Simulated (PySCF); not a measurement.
Screening by computed properties: pick the candidate that meets the target.

Species are written as SMILES; each is one conformer at its optimised geometry, gas phase, non-relativistic unless stated; the electronic structure was computed with PySCF and density fitting.

The conformers computed, where there is a choice (atom-mapped SMILES and torsion angles):
- `[CH3:1][CH:2]([CH3:3])[c:4]1[cH:5][n:6][cH:7][cH:8][p:9]1`: C1–C2–C4–C5 -62°
- `[CH3:1][N:2]([CH3:3])[c:4]1[cH:5][cH:6][cH:7][cH:8][p:9]1`: C1–N2–C4–C5 180°
- `[CH3:1][C:2]#[C:3][CH2:4][CH2:5][O:6][C:7](=[O:8])/[CH:9]=[CH:10]/[F:11]`: C3–C4–C5–O6 -177°, C4–C5–O6–C7 -82°, C5–O6–C7–O8 -1°, O6–C7–C9–C10 180°
- `[CH3:1][NH:2][SiH:3]1[CH2:4][SiH2:5][CH2:6]1`: C1–N2–Si3–C4 -173°
- `[CH3:1][C@H:2]([OH:3])[C:4]([F:5])([F:6])[F:7]`: C1–C2–C4–F5 -65°, H–O3–C2–C1 -177°
- `[CH3:1][O:2][CH2:3][C:4]([F:5])([F:6])[F:7]`: C1–O2–C3–C4 -71°, O2–C3–C4–F5 -162°
- `[CH3:1][O:2][c:3]1[c:4]([CH3:5])[cH:6][n:7][n:8]1[CH3:9]`: C1–O2–C3–C4 -6°
- `[CH3:1][N:2]([CH3:3])[c:4]1[cH:5][cH:6][p:7][cH:8][cH:9]1`: C1–N2–C4–C5 -169°

**Question.** Wanted: HOMO energy between -7.34 eV and -6.4 eV (PBE0/pcSseg-1) and smallest rotational constant below 0.9 GHz (GFN2-xTB), at GFN2-xTB geometries. Which candidate meets both?
A. `C[C@H](O)C(F)(F)F`
B. `CC(C)c1cnccp1`
C. `CN[SiH]1C[SiH2]C1`
D. `COCC(F)(F)F`
E. `COC1=C(C)C=NN1C`
F. `CC#CCCOC(=O)/C=C/F`
G. `CN(C)c1ccccp1`

**Answer.** B. Computed values:
| species | HOMO energy | smallest rotational constant |
| --- | --- | --- |
| C[C@H](O)C(F)(F)F | -8.65 eV | 1.965 GHz |
| COCC(F)(F)F | -8.13 eV | 1.788 GHz |
| CC#CCCOC(=O)/C=C/F | -7.39 eV | 0.299 GHz |
| CC(C)c1cnccp1 | -7.29 eV | 0.871 GHz |
| CN[SiH]1C[SiH2]C1 | -6.66 eV | 1.203 GHz |
| COC1=C(C)C=NN1C | -6.06 eV | 0.997 GHz |
| CN(C)c1ccccp1 | -5.63 eV | 0.808 GHz |

**Question.** Wanted: dipole moment between 1.6 D and 1.8 D (PBE0/pcSseg-1) and HOMO–LUMO gap above 4.8 eV (PBE0/pcSseg-1), at GFN2-xTB geometries. Which candidate meets both?
A. `CN(C)c1ccccp1`
B. `COCC(F)(F)F`
C. `CC(C)C1=PC=CN=C1`
D. `CC#CCCOC(=O)/C=C/F`
E. `c1cpccc1N(C)C`
F. `CN[SiH]1C[SiH2]C1`

**Answer.** D. Computed values:
| species | dipole moment | HOMO–LUMO gap |
| --- | --- | --- |
| CC(C)C1=PC=CN=C1 | 1.21 D | 5.35 eV |
| CN[SiH]1C[SiH2]C1 | 1.43 D | 7.00 eV |
| CC#CCCOC(=O)/C=C/F | 1.67 D | 6.08 eV |
| COCC(F)(F)F | 1.98 D | 9.54 eV |
| CN(C)c1ccccp1 | 2.73 D | 4.66 eV |
| c1cpccc1N(C)C | 4.68 D | 4.86 eV |

Cost: 8 timed runs behind this (PBE0/pcSseg-1 NMR shielding; inputs of 12 to 20 atoms) needed 14 to 52 s of wall time each (median 42 s), on one thread of various Arm Neoverse and Intel Xeon processors (where recorded). Some hosts were shared with other jobs.
